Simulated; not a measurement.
Values are calculated unless marked as measured or tabulated.
Ra, configuration [Rn] 7s2.

Code: a radial shooting solver on a logarithmic mesh with Libxc functionals. Model: scalar-relativistic Kohn-Sham, PBEsol, spin-polarised, spherical densities, point nucleus; hard spherical wall at 3 bohr.

Energy parts (Ry):
part                        energy
total                  -49923.6831
kinetic                 57822.1424
electron-nucleus      -125874.6776
Hartree                 18992.4123
exchange-correlation     -863.5602

Orbitals (lengths in bohr, moments of r in powers of bohr; r(max) is where P^2 peaks; r(90%) holds 90 % of the orbital's charge):
| orbital | occ. | eigenvalue (Ry) | r(max) | <r> | <r^4> | r(90%) |
|---|---|---|---|---|---|---|
| 1s | 2 | -7656.836 | 0.008774 | 0.01455 | 2.468e-07 | 0.0268 |
| 2s | 2 | -1405.246 | 0.05163 | 0.06117 | 0.00003455 | 0.0954 |
| 2p | 6 | -1183.216 | 0.04364 | 0.05641 | 0.00003026 | 0.0922 |
| 3s | 2 | -346.8234 | 0.1459 | 0.1578 | 0.001226 | 0.232 |
| 3p | 6 | -284.4856 | 0.1476 | 0.1612 | 0.001421 | 0.241 |
| 3d | 10 | -226.8061 | 0.1204 | 0.1463 | 0.001093 | 0.226 |
| 4s | 2 | -83.34747 | 0.3259 | 0.3439 | 0.02553 | 0.492 |
| 4p | 6 | -62.96622 | 0.3465 | 0.3690 | 0.03496 | 0.533 |
| 4d | 10 | -41.24646 | 0.3504 | 0.3846 | 0.04501 | 0.570 |
| 4f | 14 | -17.76296 | 0.3080 | 0.3883 | 0.05818 | 0.607 |
| 5s | 2 | -15.67055 | 0.6892 | 0.7337 | 0.5132 | 1.04 |
| 5p | 6 | -9.62278 | 0.7671 | 0.8311 | 0.8762 | 1.19 |
| 5d | 10 | -3.07798 | 0.8885 | 1.016 | 2.145 | 1.50 |
| 6s | 2 | -0.84196 | 1.543 | 1.607 | 10.22 | 2.21 |
| 6p | 6 | 0.68827 | 1.789 | 1.763 | 14.02 | 2.36 |
| 6d | 0 | 2.79007 | 2.055 | 1.871 | 18.14 | 2.48 |
| 7s | 2 | 4.78099 | 2.334 | 1.854 | 20.47 | 2.59 |
| 7p | 0 | 6.61898 | 2.407 | 1.817 | 20.07 | 2.61 |

The highest occupied level is 7s at 65.049 eV. The configuration is held as typed, so some empty levels lie below it. The pressure on the wall is 2490 GPa. The density falls to 0.001 e/bohr^3 at r = 2.92 bohr.

The run behind this took 0.34 s of wall time on one thread (processor not recorded).
